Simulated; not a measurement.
Cost and result for the atomization energy of C$_{6}$H$_{16}$Sn, SMILES `C[CH2][SnH]([CH2]C)[CH2]C` (23 atoms, 22 bonds).

```tsv
atom	x (Å)	y (Å)	z (Å)
C1	-1.631	-1.747	2.030
C2	-0.676	-0.561	2.009
Sn3	0.591	-0.521	0.264
C4	-0.655	-0.608	-1.495
C5	-1.609	0.574	-1.587
C6	1.754	1.294	0.190
C7	2.542	1.450	-1.103
H8	-2.265	-1.741	2.923
H9	-2.296	-1.746	1.162
H10	-1.092	-2.698	2.022
H11	-1.229	0.383	2.031
H12	-0.030	-0.564	2.890
H13	1.651	-1.880	0.296
H14	-1.205	-1.553	-1.472
H15	-0.001	-0.652	-2.370
H16	-1.071	1.526	-1.626
H17	-2.281	0.621	-0.725
H18	-2.238	0.523	-2.482
H19	1.062	2.130	0.327
H20	2.421	1.299	1.056
H21	3.250	0.628	-1.246
H22	1.886	1.464	-1.977
H23	3.119	2.380	-1.117
```

The species carries charge 0 and has multiplicity 1. Correlated methods include outer-core shells of Sn, which these sets cover unevenly. Sn takes the def2 core potential. Geometry: relaxed with PBE0-D4/def2-TZVP. It is one conformer, not always the lowest. Program: an electronic-structure code. All runs use 4 threads of an AMD EPYC 7R13 on a shared host and a share of an NVIDIA H100 80 GB. Times are those of one run each, without the atoms' runs, and a repeat can differ threefold. Electronic energies, without spin–orbit coupling; frozen cores. CCSD(T)/CBS adds CCSD(T) − MP2 in def2-TZVPP to the MP2 limit, and its time is that of the two runs behind it. T1 = 0.010. With those shells the extrapolation isn't a true limit. B3LYP takes the VWN-RPA correlation (the form of Gaussian; ORCA's B3LYP/G). HSE06 is the plane-wave form, built on full-range PBE exchange.

CCSD(T)/CBS is a level of theory with its own doubt, some kJ/mol a heavy atom from the limit and from the frozen cores, so smaller differences don't rank the functionals.

| level | functions | wall time |
| --- | --- | --- |
| r2SCANh-D4/def2-TZVPP | 460 | 3.1 s |
| BHLYP-D4/def2-TZVPP | 460 | 3.2 s |
| CCSD(T)/def2-SVP | 190 | 3.3 s |
| PBE-D4/def2-TZVPP (with forces) | 460 | 3.8 s |
| BLYP-D4/def2-TZVPP | 460 | 3.8 s |
| PBE0-D4/def2-TZVPP | 460 | 4.3 s |
| B3LYP-D4/def2-TZVPP (with forces) | 460 | 4.3 s |
| CAM-B3LYP-D4/def2-TZVPP | 460 | 4.4 s |
| HSE06-D4/def2-TZVPP | 460 | 5 s |
| ωB97M-V/def2-TZVPP (with forces) | 460 | 5.5 s |
| MP2/def2-QZVPP | 904 | 6 s |
| CCSD(T)/def2-TZVPP | 460 | 23 s |
| CCSD(T)/CBS(def2) | – | 29 s |

**Question.** What atomization energy does each give, and how far from CCSD(T)/CBS? (Estimate.)

**Answer.** The program gave:
```csv
level,atomization (kcal/mol),difference from CCSD(T)/CBS,per bond
r2SCANh-D4/def2-TZVPP,2032.7,-11.4,-0.5
BHLYP-D4/def2-TZVPP,1999.2,-44.9,-2.0
CCSD(T)/def2-SVP,1953.2,-90.9,-4.1
PBE-D4/def2-TZVPP (with forces),2063.0,18.9,0.9
BLYP-D4/def2-TZVPP,2022.1,-22.0,-1.0
PBE0-D4/def2-TZVPP,2045.3,1.2,0.1
B3LYP-D4/def2-TZVPP (with forces),2037.5,-6.6,-0.3
CAM-B3LYP-D4/def2-TZVPP,2045.3,1.2,0.1
HSE06-D4/def2-TZVPP,2046.1,2.0,0.1
ωB97M-V/def2-TZVPP (with forces),2040.5,-3.6,-0.2
MP2/def2-QZVPP,2033.5,-10.6,-0.5
CCSD(T)/def2-TZVPP,2000.9,-43.2,-2.0
CCSD(T)/CBS(def2),2044.1,0.0,0.0
```

Leaving LDA and LC-ωPBE aside and taking each functional with its dispersion term where it has one, the values spread over 63.8 kcal/mol, from BHLYP-D4 to PBE-D4. LDA lies +244.8 kcal/mol from PBE without D4, its usual overbinding. In def2-TZVPP, CCSD(T) changes the Hartree–Fock value by +464.6 kcal/mol (the triples alone add +23.5 kcal/mol) and MP2 changes it by +471.8 kcal/mol; breaking electron pairs costs correlation energy, which Hartree–Fock lacks. At CCSD(T), def2-SVP lies −90.9 kcal/mol from the extrapolated value and def2-TZVPP −43.2 kcal/mol: correlation converges slowly with the basis, and small sets miss more of it in the bonded molecule than in its fragments.

Spin–orbit coupling would lower the free Sn atoms strongly, and the atomization energy with them, by more than many differences here. For some Ge, Se and Sn compounds the MP2-based and the directly extrapolated limit differ by 10 to 25 kJ/mol.
